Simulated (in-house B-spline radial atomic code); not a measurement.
Ionisation energies with and without relativity, with size and susceptibility from the Dirac run. Dirac energy differences include first-order Breit, QED and recoil terms. NIST's values go from ground level to ground level; the uncertainty of those that are theory runs from under 0.1 % in few-electron ions to several per cent in heavy many-electron ones. Computed with a B-spline radial code for spherical atoms: non-relativistic Hartree-Fock and Dirac-Hartree-Fock, averages of the configuration (point nuclei without relativity, finite nuclei with it).

```
 ion           configuration     configuration after  ionisation non-relativistic (eV)  ionisation Dirac Breit and QED (eV)  tabulated value (eV)  tabulated kind  radius at density 0.001 (bohr)  diamagnetic susceptibility (10⁻⁶ cm³/mol)
Zn2+               [Ar] 3d10                [Ar] 3d9                             37.48                                37.15               39.7233        measured                           2.785                                    -11.669
Te2+       [Kr] 4d10 5s2 5p2       [Kr] 4d10 5s2 5p1                             26.14                                26.27                 27.84        measured                           3.963                                    -32.205
Gd2+            [Xe] 4f7 5d1                [Xe] 4f7                             19.56                                18.92                 20.54  semi-empirical                           3.707                                    -33.677
Rn2+  [Xe] 4f14 5d10 6s2 6p4  [Xe] 4f14 5d10 6s2 6p3                             28.43                                29.12                  29.4  semi-empirical                           4.033                                    -44.591
```

Time and hardware: 16 timed runs behind this took 0.05 to 2 s of wall time each (median 0.69 s), on one thread (processor not recorded).
